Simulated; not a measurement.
Zn III, 28 electrons, occupied as [Ar] 3d10.

Calculated with a radial shooting solver on a logarithmic mesh with Libxc functionals: scalar-relativistic Kohn-Sham, exchange-only LDA, spin-polarised, spherical densities, finite nucleus; Fermi nuclear charge, rms radius 3.9283 fm.

Energy parts (hartree):
part                   energy
total             -1789.67298
kinetic            1819.31343
electron-nucleus  -4298.67024
Hartree             755.36009
exchange            -65.67625

Orbitals (lengths in bohr, moments of r in powers of bohr):
orbital  occ.  eigenvalue (hartree)   <1/r>     <r^2>
1s          2             -350.0615   30.18  0.003415
2s          2             -43.17534   6.573   0.06060
2p          6             -37.56317   6.457   0.04831
3s          2              -5.43442   2.085    0.5397
3p          6              -3.76848   1.932    0.6047
3d         10              -1.08726   1.528     1.034
4s          0              -0.81362  0.5861     5.616
4p          0              -0.54388  0.4728     8.483
4d          0              -0.24795  0.2791     25.13
4f          0              -0.12967  0.1362     79.04

The highest occupied level is 3d at -29.586 eV. Summed over all electrons, <r^2> = 15.46 bohr^2, which gives a Langevin (diamagnetic) susceptibility term of -12.2 x 10^-6 cm^3/mol.

Run time: the run behind this took 3.7 s of wall time on one thread (processor not recorded).
